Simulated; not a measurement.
Ho+, 66 electrons, occupied as [Xe] 4f11 5f1 (not the ground configuration).

All-electron calculation, Dirac Kohn-Sham, exchange-only LDA, spin-unpolarised, spherical densities, point nucleus; open shells fill j = l - 1/2 first. Program: a radial shooting solver on a logarithmic mesh with Libxc functionals.

Energy parts (hartree):
| part | energy |
|---|---|
| total | -12613.1490 |
| kinetic | 13882.9037 |
| electron-nucleus | -31151.0871 |
| Hartree | 4911.6210 |
| exchange | -256.5866 |

Orbitals (lengths in bohr, moments of r in powers of bohr; <r^-3> diverges for s and p1/2; r(90%) holds 90 % of the orbital's charge):
| orbital | occ. | eigenvalue (hartree) | r(90%) | <r^-3> |
|---|---|---|---|---|
| 1s1/2 | 2 | -2035.706 | 0.0376 | - |
| 2s1/2 | 2 | -340.6182 | 0.136 | - |
| 2p1/2 | 2 | -324.3079 | 0.120 | - |
| 2p3/2 | 4 | -292.8520 | 0.130 | 11580 |
| 3s1/2 | 2 | -76.30457 | 0.337 | - |
| 3p1/2 | 2 | -69.15648 | 0.330 | - |
| 3p3/2 | 4 | -62.58947 | 0.348 | 2505 |
| 3d3/2 | 4 | -50.29579 | 0.320 | 425.5 |
| 3d5/2 | 6 | -48.85974 | 0.326 | 373.6 |
| 4s1/2 | 2 | -15.31927 | 0.747 | - |
| 4p1/2 | 2 | -12.48306 | 0.771 | - |
| 4p3/2 | 4 | -11.00359 | 0.816 | 564.4 |
| 4d3/2 | 4 | -6.32788 | 0.889 | 81.80 |
| 4d5/2 | 6 | -6.05962 | 0.906 | 70.57 |
| 4f5/2 | 6 | -0.48222 | 1.47 | 10.02 |
| 4f7/2 | 5 | -0.44631 | 1.51 | 9.557 |
| 5s1/2 | 2 | -2.20224 | 1.85 | - |
| 5p1/2 | 2 | -1.43634 | 2.12 | - |
| 5p3/2 | 4 | -1.24964 | 2.29 | 69.66 |
| 5d3/2 | 0 | -0.34963 | 3.99 | 3.711 |
| 5d5/2 | 0 | -0.33790 | 4.10 | 3.111 |
| 5f5/2 | 1 | -0.07454 | 13.5 | 0.02023 |
| 5f7/2 | 0 | -0.07447 | 13.5 | 0.02239 |
| 6s1/2 | 0 | -0.39939 | 5.07 | - |

The highest occupied level is 5f5/2 at -2.028 eV. The configuration is held as typed, so some empty levels lie below it. The density falls to 0.001 e/bohr^3 at r = 3.44 bohr. Summed over all electrons, <r^2> = 134.5 bohr^2, which gives a Langevin (diamagnetic) susceptibility term of -106 x 10^-6 cm^3/mol.

Time and hardware: the run behind this took 0.23 s of wall time on one thread (processor not recorded).
